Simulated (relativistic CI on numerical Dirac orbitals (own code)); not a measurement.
Mt3+: what numerical and physical settings do to a radial Dirac CI calculation

Reference input:

```
atom Mt  Z=109  charge=3  electrons=106
nucleus A=277  rms_radius_fm=6.0196
hamiltonian dirac-coulomb  breit=on  qed=on  c_scale=1
orbitals kli  potential=per-configuration
slater_scale 1
correlation none
mixing on
grid step=0.0125 r_max=80.9
scf mixing=0.4 start=green max_iterations=150 tolerance=2e-08 node_fill=0.05
configurations
  [Rn] 5f14 6d5 7s
  [Rn] 5f14 6d6
  [Rn] 5f14 6d4 7s2
end
```

Computed lowest total energy -43800.96702 Ha, first excitation 12440.0 cm⁻¹, 42 SCF steps. Runs with settings changed; * marks those that are bad on purpose (the QED terms keep the true α when c is scaled):

| Changed | Outcome | Lowest level | ΔE (Ha) | First excitation (cm⁻¹) | SCF steps | Message |
| --- | --- | --- | --- | --- | --- | --- |
| Breit term off, speed of light × 1.25, SCF mixing 0.9 | converged | 6d⁶ ⁵D4 | 2450 | 5466.4 | 37 |  |
| Breit term off | converged | 6d⁵7s ⁷S3 | -71.5 | 12168.5 | 42 |  |
| node fill of the KLI weights 0, start potential previous, Breit term off | converged | 6d⁵7s ⁷S3 | -71.5 | 12352.1 | 31 |  |
| end of the grid at 56.63 bohr | converged | 6d⁵7s ⁷S3 | -8e-11 | 12440.0 | 42 |  |
| end of the grid at 20.23 bohr * | converged | 6d⁵7s ⁷S3 | 1.47e-08 | 12440.0 | 43 |  |
| configuration list: overfill * | refused |  |  |  | 0 | configuration [Rn] 5f14 7s3: a shell holds more than 4l+2 electrons |

With so few configurations and no correlation, terms lie too far apart (by 10 to 50 % near neutrality), their order can be wrong, and levels of other configurations are missing.
